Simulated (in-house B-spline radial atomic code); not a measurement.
**Response and correlation of Rn82+**

Closed shell [He] 2s2. Computed with a B-spline radial code for spherical atoms: Dirac-Hartree-Fock, relativistic RPA (time-dependent Dirac-Hartree-Fock) for the response and second-order many-body perturbation theory for correlation, no-pair Dirac-Coulomb Hamiltonian, finite nucleus.

Command:
```bash
python run_mb.py task.json out
```
Settings (nuclear radius in fm, box in bohr, cutoff in hartree):
```
basis_form          2
Z                   86
core_configuration  [He] 2s2
rms_radius          5.6915
mass_number         222
speed_of_light      137.036
box_radius          1.312
lmax                7
intervals           54
virtual_cutoff      184900.0
```

Cost of the run: 0.3 s on 1 thread of Intel(R) Xeon(R) Platinum 8259CL CPU @ 2.50GHz, on a shared host.

```
multipole (bohr³, bohr⁵, bohr⁷)   uncoupled  coupled RPA
                         dipole  7.1924e-05   0.00011232
                     quadrupole  3.9793e-08            ?
                       octupole  2.3616e-10   2.3824e-10
```

Problem. What is the coupled quadrupole polarisability?

Solution. 4.0303e-08 atomic units, +1 % against the uncoupled value.

Problem. Which subshells carry the dipole polarisability?

Solution. 2s1/2 100.0 %, 1s1/2 0.0 %.

Problem. What does the dipole shielding factor come to?

Solution. The dipole shielding factor is 0.046, against the exact N/Z = 4/86 = 0.047 of the non-relativistic theorem.

Dipole polarisability at imaginary frequency:

```json
{"u (Eh)": "0", "α(iu) (bohr³)": "0.0001123"}
{"u (Eh)": "15.1", "α(iu) (bohr³)": "4.973e-05"}
{"u (Eh)": "37.8", "α(iu) (bohr³)": "2.899e-05"}
{"u (Eh)": "75.6", "α(iu) (bohr³)": "2.081e-05"}
{"u (Eh)": "113", "α(iu) (bohr³)": "1.571e-05"}
{"u (Eh)": "151", "α(iu) (bohr³)": "1.201e-05"}
{"u (Eh)": "227", "α(iu) (bohr³)": "7.638e-06"}
{"u (Eh)": "302", "α(iu) (bohr³)": "5.425e-06"}
{"u (Eh)": "378", "α(iu) (bohr³)": "4.135e-06"}
{"u (Eh)": "529", "α(iu) (bohr³)": "2.751e-06"}
{"u (Eh)": "756", "α(iu) (bohr³)": "1.758e-06"}
{"u (Eh)": "1130", "α(iu) (bohr³)": "1.025e-06"}
{"u (Eh)": "1510", "α(iu) (bohr³)": "6.775e-07"}
{"u (Eh)": "2270", "α(iu) (bohr³)": "3.691e-07"}
{"u (Eh)": "3780", "α(iu) (bohr³)": "1.662e-07"}
{"u (Eh)": "7560", "α(iu) (bohr³)": "5.098e-08"}
```

Problem. What dispersion coefficients follow for two such ions (the dispersion part alone)?

Solution. C6 = (3/π)∫α(iu)²du = 1.838e-07 hartree·bohr⁶ and C8 = 1.221e-09 hartree·bohr⁸.

Lowest J = 1 odd-parity excitations:

```
energy (eV)  oscillator strength  leading channel  weight
     255.45               0.0076     2s1/2 → p1/2   0.999
     3343.4                0.357     2s1/2 → p3/2   0.999
      15842                0.264     2s1/2 → p1/2     1.0
      16740                0.298     2s1/2 → p3/2     1.0
      21119               0.0602     2s1/2 → p1/2     1.0
      21493                0.088     2s1/2 → p3/2     1.0
      23501                0.024     2s1/2 → p1/2     1.0
      23690               0.0384     2s1/2 → p3/2     1.0
```

Second-order correlation energy by the highest angular momentum of the excited pair (hartree): s -0.02749, p -0.2588, d -0.01119, f -0.00291, g -0.001081, h -0.0004897, i -0.0002432, k -0.000138.

Problem. What is the second-order correlation energy at the partial-wave limit?

Solution. The listed waves sum to -0.30236 hartree; extrapolating the increments as (l + 1/2)⁻⁴ gives -0.30264 hartree, -2.06 eV per electron.
